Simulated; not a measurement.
All-electron atom: the radon ion Rn2+ in [Hg] 6p4.

All-electron calculation, scalar-relativistic Kohn-Sham, SCAN, spin-unpolarised, spherical densities, finite nucleus; meta-GGA in the generalised Kohn-Sham scheme; Fermi nuclear charge, rms radius 5.6915 fm. Program: a radial shooting solver on a logarithmic mesh with Libxc functionals.

Energy parts (Ry):
total: -47099.6247
kinetic: 53974.2679
electron-nucleus: -118013.6150
Hartree: 17780.6013
exchange-correlation: -840.8787

Orbitals (lengths in bohr, moments of r in powers of bohr; <r^-3> diverges for s and p1/2; r(max) is where P^2 peaks; r(90%) holds 90 % of the orbital's charge):
orbital  occ.  eigenvalue (Ry)       <r^4>    r(max)  r(90%)  <r^-3>
1s          2        -7253.212   2.786e-07  0.009125  0.0277       -
2s          2        -1324.445  0.00003933   0.05338  0.0985       -
2p          6        -1123.345  0.00003378   0.04490  0.0947   35870
3s          2        -327.0113    0.001396    0.1506   0.239       -
3p          6        -269.8654    0.001598    0.1517   0.248    8481
3d         10        -214.8928    0.001233    0.1240   0.233   993.8
4s          2        -79.63145     0.02945    0.3375   0.510       -
4p          6        -60.84140     0.03993    0.3574   0.551    2142
4d         10        -40.08786     0.05223    0.3621   0.591   225.6
4f         14        -17.55733     0.07205    0.3212   0.639   47.95
5s          2        -16.52684      0.6240    0.7202    1.09       -
5p          6        -11.05422       1.053    0.8012    1.24   442.2
5d         10         -4.92464       2.746    0.9308    1.58   34.74
6s          2         -3.01677       19.98     1.627    2.61       -
6p          4         -1.85685       46.76     1.995    3.23   58.96

The highest occupied level is 6p at -25.264 eV. The density falls to 0.001 e/bohr^3 at r = 4.00 bohr. Summed over all electrons, <r^2> = 55.87 bohr^2, which gives a Langevin (diamagnetic) susceptibility term of -44.2 x 10^-6 cm^3/mol.

Time and hardware: the run behind this needed 0.16 s of wall time on one thread (processor not recorded).
